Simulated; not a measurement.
Ideal-gas functions of F$_{2}$GeH$_{2}$Se, SMILES `[F][GeH]([F])[SeH]` at 800 K and 1 bar, from a frequency run at PBE0-D4/def2-TZVP.

Molar mass 191.58 g/mol, point group C1 (symmetry number 1), electronic degeneracy 1, moments of inertia 92.25, 329.438, 380.694 u Å². Harmonic wavenumbers (cm⁻¹, unscaled): 88, 141, 185, 246, 316, 648, 701, 712, 734, 736, 2197, 2439.

Use S(trans) = R[1.5 ln M + 2.5 ln T − 1.1517]; rotational temperatures θ = 24.2544 K / I; S(rot) = R[ln(√π/σ · √(T³/θAθBθC)) + 1.5]; for each mode x = 1.438777 ν̃/T, S = R[x/(eˣ − 1) − ln(1 − e⁻ˣ)] and H = RT x/(eˣ − 1); 1 cm⁻¹ = 0.0119627 kJ/mol; R = 8.31446 J/(mol·K).

Question: By hand: the entropy, in J/(mol·K).

Answer: Translation 194.9. Rotation: θ = 0.2629, 0.0736, 0.0637 K, giving 128.4. Vibration, mode by mode: 23.65, 19.74, 17.50, 15.16, 13.12, 7.50, 6.92, 6.80, 6.58, 6.56, 0.81, 0.56, in all 124.9. Electronic 0.0. Sum 448.2 J/(mol·K).

Question: By hand: H − E and G − E in kJ/mol, counted from the electronic energy.

Answer: Zero-point energy ½ × 9143 × 0.0119627 = 54.7; thermal vibration 45.2; translation, rotation and pV give 4 RT = 26.6. H − E = 126.5 kJ/mol, and G − E = 126.5 − 800 × 448.2/1000 = -232.1 kJ/mol.

Vibration gives 28 % of the entropy, 43.4 J/(mol·K) of it from the modes under 150 cm⁻¹: soft modes count most, and the harmonic formula is weakest for them. The sum counts one conformer and one mirror image; others add a mixing term.

Wall times of runs on this molecule (6 atoms): PBE0-D4/def2-TZVP relaxation, 28 s; PBE0-D4/def2-TZVP vibrational analysis, 62 s. They ran on 4 threads of Arm Neoverse V2. The hosts were shared with other jobs. The program was a development build.
